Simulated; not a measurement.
Reactions of FGeH5OSi (`[F][GeH2][O][SiH3]`).

Calculated with an electronic-structure code (gas phase, PBE0-D4/def2-TZVP geometries, no zero-point term in ΔE). CBS: MP2 limit from def2 TZ/QZ plus the TZ coupled-cluster correction, frozen cores. This one scheme is used for every species, atoms too. Functionals use def2-TZVPP. Open shells (•) are unrestricted, without spin–orbit coupling. Spin–orbit coupling would lower the free atoms: a little for F, O, Si; clearly for Ge. Elements past krypton have def2 core potentials. For Ge, Te outer-core shells are correlated without core-valence functions, so the limit isn't a true one: a few kJ/mol of doubt a bond, and 10 to 20 or more in all where bonds break to atoms. Scalar relativity is left out up to krypton. One conformer a species, not always the lowest.

```
                                                                           reaction  ωB97M-V (kcal/mol)
                          `[F][GeH2][O][SiH3]` + HCl → `[SiH3]Cl` + `[OH][GeH2][F]`                 0.9
                           `[F][GeH2][O][SiH3]` + H₂S → `[F][GeH2][SH]` + `O[SiH3]`                 0.6
          `[F][GeH2][O][SiH3]` + `N=C[SiH3]` → `[F][GeH2]/[N]=C/[SiH3]` + `O[SiH3]`                 9.8
`[F][GeH2][O][SiH3]` + `[CH3][AlH][TeH]` → `[CH3][AlH][Te][SiH3]` + `[OH][GeH2][F]`                 8.7
                `[F][GeH2][O][SiH3]` + `O[SiH3]` → `[SiH3][O][GeH2][O][SiH3]` + H–F                 4.6
                                      `[F][GeH2][O][SiH3]` → `[OH][GeH]([F])[SiH3]`                20.3
                           `[F][GeH2][O][SiH3]` + H₂S → `[SiH3][O][GeH2][SH]` + H–F                 4.9
                 `[F][GeH2][O][SiH3]` + `CB(O)S` → `CB(S)O[SiH3]` + `[OH][GeH2][F]`                 3.5
                                  `[F][GeH2][O][SiH3]` → F• + Ge• + 5 H• + O• + Si•               694.9
       `[F][GeH2][O][SiH3]` + `C1=C[SiH2]1` → `[SiH3]C1=C[SiH2]1` + `[OH][GeH2][F]`                18.8
```

Give the CCSD(T)/CBS values in the same order. (Best estimate.)

The program gave: 1.7, 1.1, 9.7, 8.1, 2.3, 20.4, 3.2, 3.4, 701.9, 18.8 kcal/mol.

Largest T1 diagnostic: 0.013, for `[F][GeH2]/[N]=C/[SiH3]`.

Wall times of runs on species here (2 to 13 atoms): PBE0-D4/def2-TZVPP single point (19 runs), 0.15 to 5.5 s each on 2 to 8 threads; wB97M-V/def2-TZVPP single point (19 runs), 0.55 to 18 s each on 2 to 8 threads; CCSD(T)/def2-TZVPP single point (19 runs), 0.25 s to 6.5 min each on 2 to 8 threads, plus one NVIDIA H100 GPU for one of the runs; PBE0-D4/def2-TZVP vibrational analysis (16 runs), 1.2 s to 3.1 min each on 2 to 8 threads. They ran on various AMD EPYC, Arm Neoverse and Intel Xeon processors (where recorded). Some hosts and some GPUs were shared, so the times are rough. The program was a development build.
